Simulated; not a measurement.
A set of 12 reactions (ligand exchange), with CCSD(T)/CBS values in kJ/mol:

```
                                                                              reaction      ΔE
                                               `FC[SiH2]CS` + H–F → `F[SiH2]CS` + `CF`  -151.4
                                      `CB[CH2][GaH2]` + `CCN` → `CC[NH][GaH2]` + `CBC`   -39.2
                   `F[SiH2]C1=C[SiH2]1` + `OC[SeH]` → `F[SiH2]OC[SeH]` + `C1=C[SiH2]1`   -85.7
                                                         `BBC=N` + NH₃ → `N=CBN` + BH₃  -147.6
                        `C[N](C)[Ga]([NH2])[SH]` + HCl → `[NH2][Ga]([SH])[Cl]` + `CNC`   -83.8
                 `B[Si](C)(F)S` + `[SiH3][GaH][SH]` → `B[S][GaH][SiH3]` + `C[SiH](F)S`  -101.3
                               `C=[CH][GeH2][CH2]F` + HCl → `F[CH2][GeH2][Cl]` + `C=C`   -80.9
                             `[SiH3]/C=C/[SiH3]` + `COCS` → `COCS[SiH3]` + `C=C[SiH3]`   -58.3
                                                 `BCN(B)C` + `C=N` → `BN=C` + `BN(C)C`  -123.1
`[OH][Sn]([F])([F])[SiH3]` + `O=C(O)[SeH]` → `O=C([SeH])O[SiH3]` + `[OH][SnH]([F])[F]`   -36.0
                    `C[SiH2][Te]B(O)O` + `C[SiH2]O` → `C[SiH2]OB(O)O` + `C[SiH2][TeH]`   -89.0
                                    `C[SiH2][AsH]O` + `CBS` → `CBS[SiH2]C` + `O[AsH2]`   -30.7
```

Computed with an electronic-structure code on PBE0-D4/def2-TZVP structures; ΔE is electronic, products minus reactants. CCSD(T)/CBS is the MP2 limit (def2-TZVPP, def2-QZVPP) plus CCSD(T) − MP2 in def2-TZVPP, frozen cores. This one scheme is used for every species. Functionals use def2-TZVPP. Elements past krypton have def2 core potentials. For As, Ga, Ge, Se, Sn, Te outer-core shells are correlated without core-valence functions, which leaves a few kJ/mol of doubt a bond. Scalar relativity is left out up to krypton. Each species was taken in one conformer, which may not be the lowest. Close contacts that the SMILES don't draw, and that count in the energies: S···B 2.10 Å in `B[Si](C)(F)S`.

Give the mean, mean absolute and largest difference (level minus CCSD(T)/CBS, kJ/mol) for: r2SCAN-D4, PBE0-D4, ωB97X-V, ωB97M-V, PBE, HF/def2-TZVPP, MP2/def2-TZVPP, SCS-MP2/def2-TZVPP, CCSD/def2-TZVPP, HF/def2-QZVPP, MP2/def2-QZVPP, SCS-MP2/def2-QZVPP, MP2/CBS(def2), CCSD/CBS(def2). (Best estimate.)

Computed: 
```
             level   mean  mean absolute  largest
         r2SCAN-D4   -0.3            7.2     17.2
           PBE0-D4    3.5            8.0     19.4
           ωB97X-V   -1.6            2.9     -9.6
           ωB97M-V   -1.8            3.2    -10.0
               PBE    6.2           12.9     31.4
     HF/def2-TZVPP  -16.8           18.4    -46.4
    MP2/def2-TZVPP   -1.5            3.1     -9.9
SCS-MP2/def2-TZVPP   -4.1            4.3    -11.3
   CCSD/def2-TZVPP   -2.5            3.5     -9.6
     HF/def2-QZVPP  -17.4           19.1    -46.8
    MP2/def2-QZVPP   -1.3            3.0      8.5
SCS-MP2/def2-QZVPP   -4.0            4.2     -9.3
     MP2/CBS(def2)   -0.8            2.7     10.5
    CCSD/CBS(def2)   -1.8            2.3     -6.2
```

The largest T1 diagnostic in the set is 0.016, for `BN=C` (customary mark 0.02).

CCSD(T)/CBS is a level of theory with its own doubt, and the functionals carry their triple-zeta basis error, so these figures describe this set and don't rank the functionals.

Wall times of runs on species here (2 to 15 atoms): PBE0-D4/def2-TZVPP single point (47 runs), 0.15 to 11 s each on 2 to 4 threads, plus one NVIDIA H100 GPU for 3 of the runs; wB97X-V/def2-TZVPP single point (47 runs), 0.4 to 17 s each on 2 to 4 threads, plus one NVIDIA H100 GPU for 3 of the runs; wB97M-V/def2-TZVPP single point (47 runs), 0.55 to 23 s each on 2 to 4 threads, plus one NVIDIA H100 GPU for 3 of the runs; CCSD(T)/def2-QZVPP single point (10 runs), 0.75 s to 1.9 min each on 2 threads, plus one NVIDIA H100 GPU for 4 of the runs; PBE0-D4/def2-TZVP relaxation (47 runs), 0.65 s to 2.2 min each on 2 to 4 threads, plus one NVIDIA H100 GPU for 5 of the runs; PBE0-D4/def2-TZVP vibrational analysis (33 runs), 1.2 s to 5.7 min each on 2 to 4 threads, plus one NVIDIA H100 GPU for 2 of the runs. They ran on various AMD EPYC, Arm Neoverse and Intel Xeon processors (where recorded). Some hosts and some GPUs were shared, so the times are rough. The program was a development build.
